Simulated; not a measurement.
C₆H₁₃O (SMILES C[C](O)CC(C)C), doublet, at a GFN2-xTB geometry. Base run: HF/3-21G.

Input for the program:
Input:
```yaml
crystal:
  periodic: [false, false, false]
  atoms:
    - {symbol: C, position_ang: [2.20582675, 0.82958064, -0.25488535]}
    - {symbol: C, position_ang: [1.23746100, -0.18415323, 0.23702267]}
    - {symbol: O, position_ang: [1.63216918, -1.06245548, 1.23123632]}
    - {symbol: C, position_ang: [0.03797988, -0.58907013, -0.53732483]}
    - {symbol: C, position_ang: [-1.13647859, 0.40658132, -0.40632096]}
    - {symbol: C, position_ang: [-2.28612142, -0.01360284, -1.31650186]}
    - {symbol: C, position_ang: [-1.59950879, 0.48964260, 1.04394213]}
    - {symbol: H, position_ang: [1.69488421, 1.55194552, -0.88582628]}
    - {symbol: H, position_ang: [3.01370426, 0.37941866, -0.85038058]}
    - {symbol: H, position_ang: [2.67500820, 1.36583067, 0.57402247]}
    - {symbol: H, position_ang: [2.45240173, -0.74759588, 1.62503188]}
    - {symbol: H, position_ang: [-0.28734930, -1.56502662, -0.17405392]}
    - {symbol: H, position_ang: [0.28575508, -0.67842582, -1.60275919]}
    - {symbol: H, position_ang: [-0.78437523, 1.39583859, -0.71914719]}
    - {symbol: H, position_ang: [-3.11339861, 0.68818257, -1.23477795]}
    - {symbol: H, position_ang: [-2.64653767, -1.00181282, -1.03857401]}
    - {symbol: H, position_ang: [-1.96521141, -0.04500273, -2.35564818]}
    - {symbol: H, position_ang: [-0.76836176, 0.76705732, 1.68769019]}
    - {symbol: H, position_ang: [-2.38905019, 1.22979960, 1.15481320]}
    - {symbol: H, position_ang: [-1.97977593, -0.47443534, 1.37412804]}
basis:
  gaussian:
    orbitals: 3-21G.json
hamiltonian:
  xc: hf
magnetization: {spin_polarized: true, initial_magnetization: 1}
```
The basis file holds 3-21G in the JSON format of the Basis Set Exchange.

The base run was repeated with changes; each row names its change, and settings that it needs were set with it.

| change | ΔE vs base (mEh) |
|---|---|
| base | 0.000 |
| point_charge = charge:1.0 position_ang:-0.7183, -3.5605, 4.9386 | -8.244 |
| point_charge = charge:-1.0 position_ang:2.7953, -5.1459, -1.7872 | 2.737 |
| fitting.mean_field = def2-universal-JKFIT | 0.221 |
| fitting.mean_field = cc-pVTZ-JKFIT | 0.132 |
| accuracy = high | -0.028 |
| nuclear_model = gaussian | 0.026 |
| lower_state_search = off | 0.000 |
| forces = on | 0.000 |
| lower_state_search = light | 0.000 |
| point_charge = charge:0.5 position_ang:4.3487, 2.9078, 3.2434 | 2.976 |
